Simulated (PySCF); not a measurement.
TcCl(CO)5, C5ClO5Tc (singlet state).
Bonds: Tc1–Cl2, Tc1–C3, Tc1–C5, Tc1–C7, Tc1–C9, Tc1–C11, C3–O4, C5–O6, C7–O8, C9–O10, C11–O12.

Computed, not measured: PySCF 2.14.0, PBE0-D3(BJ)/def2-SVP geometry optimisation, gas phase, def2 core potentials past Kr.

List the bond lengths and angles at this level.

```
                   bond  length (bohr)
                Tc1–Cl2          4.650
                 Tc1–C3          3.634
Tc1–C5 and 3 like bonds          3.777
                  C3–O4          2.165
 C5–O6 and 3 like bonds          2.144
```

Bonds in one row agree within 0.02 bohr and their mean is given. A selection of angles:
```
     angle  degrees
Cl2–Tc1–C3    180.0
Cl2–Tc1–C5     86.1
 C3–Tc1–C5     93.9
 C5–Tc1–C7    172.3
 C5–Tc1–C9     89.8
 Tc1–C3–O4    180.0
 Tc1–C5–O6    178.0
```

Tc1 (technetium bonded to 5 C and Cl) is octahedral (the three widest angles are 180.0°, 172.3° and 172.1°, the others run from 86.0° to 94.0°). The C–Tc distances run from 1.923 Å (Tc1–C3) to 1.999 Å (Tc1–C5), a spread of 0.076 Å.

Point group: C4v (tolerance 0.08 Å). Not checked by PBE0-D3(BJ)/def2-SVP frequencies.

Timing: the PBE0-D3(BJ)/def2-SVP geometry optimisation behind this (12 atoms in its input) took 3.4 min on one thread of Intel Xeon Platinum 8488C, with a peak memory of 0.9 GiB. The host was shared, so the time is rough.
